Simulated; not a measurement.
`COB([SiH3])I` → `CB(O)[SiH2]I`  (isomerisation)

Isolated molecules relaxed with PBE0-D4/def2-TZVP; ΔE leaves out vibrations. CBS: MP2 limit from def2 TZ/QZ plus the TZ coupled-cluster correction, frozen cores. DFT in def2-TZVPP. B3LYP here is the variant with VWN-RPA as its local correlation; programs differ in this. Elements past krypton have def2 core potentials. For I outer-core shells are correlated without core-valence functions, which leaves a few kJ/mol of doubt a bond. Each species was taken in one conformer, which may not be the lowest.

Q: Is it downhill or uphill in electronic energy at CCSD(T)/CBS, and by how much? (Best estimate.)

A: the program gave: Downhill: ΔE = -117.1 kJ/mol.

Q: What do these levels give: r2SCAN-D4, PBE0-D4, B3LYP-D4, ωB97M-V, B2PLYP, PBE0, B3LYP, SCS-MP2/def2-TZVPP, CCSD(T)/def2-TZVPP, MP2/def2-QZVPP, MP2/CBS(def2), CCSD/CBS(def2)? (An estimate is asked.)

A: Computed: r2SCAN-D4 -118.0, PBE0-D4 -120.0, B3LYP-D4 -112.1, ωB97M-V -119.6, B2PLYP -113.3, PBE0 -120.3, B3LYP -112.8, SCS-MP2/def2-TZVPP -111.1, CCSD(T)/def2-TZVPP -110.7, MP2/def2-QZVPP -120.2, MP2/CBS(def2) -123.1, CCSD/CBS(def2) -119.6 kJ/mol.

Largest T1 diagnostic among the species: 0.013.

From PBE to PBE0 (25 % exact exchange), in def2-TZVPP and without D4, ΔE moves by −5.3 kJ/mol.

Wall-clock times of runs on species here (11 atoms): PBE0-D4/def2-TZVPP single point (2 runs), 1.9 to 4 s each; B3LYP-D4/def2-TZVPP single point (2 runs), 3 to 6.5 s each; MP2/def2-QZVPP single point (2 runs), 15 to 35 s each; CCSD(T)/def2-TZVPP single point (2 runs), 2.2 to 6.7 min each. They ran on 4 threads of Arm Neoverse V1 or Intel Xeon Platinum 8559C. The hosts were shared, and the program was a development build.
